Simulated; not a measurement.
Reactions of CH9BOSi2 (`COB[SiH2][SiH3]`).

Computed with an electronic-structure code on PBE0-D4/def2-TZVP structures; ΔE is electronic, products minus reactants. CCSD(T)/CBS adds triple-zeta CCSD(T) − MP2 to the extrapolated MP2 energy (def2 sets, frozen cores). This one scheme is used for every species. def2 core potentials past Kr. For Ge, Sb, Te outer-core shells are correlated without core-valence functions, which leaves a few kJ/mol of doubt a bond. Scalar relativity is left out up to krypton. One conformer a species, not always the lowest.

**Question.** Order these by ΔE at CCSD(T)/CBS, lowest first. (Best estimate.)
A. `COB[SiH2][SiH3]` + `[SiH3][SbH][SiH3]` → `[SiH3]B[SiH2][SiH3]` + `C[O][SbH][SiH3]`
B. `COB[SiH2][SiH3]` + `BC` → disilane + `CBBOC`
C. `COB[SiH2][SiH3]` + H₂Te → `[SiH3][SiH2][TeH]` + `BOC`
D. `COB[SiH2][SiH3]` + `[SiH3][SiH2][GeH2][SiH2][SiH3]` → `[SiH3][SiH2][SiH2][GeH2][SiH2][SiH3]` + `COB[SiH3]`
E. `COB[SiH2][SiH3]` + `[F][GeH]([F])[Cl]` → `[F][Ge]([F])([SiH3])[Cl]` + `COB[SiH3]`
F. `COB[SiH2][SiH3]` + `[NH2][GeH3]` → `[SiH3][SiH2][NH][GeH3]` + `BOC`

**Answer.** C (-19.2 kcal/mol), F (-15.8 kcal/mol), E (-4.3 kcal/mol), D (-0.7 kcal/mol), B (+3.0 kcal/mol), A (+50.1 kcal/mol).

Largest T1 diagnostic: 0.015, for `[SiH3]B[SiH2][SiH3]`.

Wall times of runs on species here: PBE0-D4/def2-TZVP vibrational analysis (13 runs), 1.5 s to 3.1 min each. They ran on 2 to 4 threads of various AMD EPYC, Arm Neoverse and Intel Xeon processors (where recorded). Some shared hosts; development build.
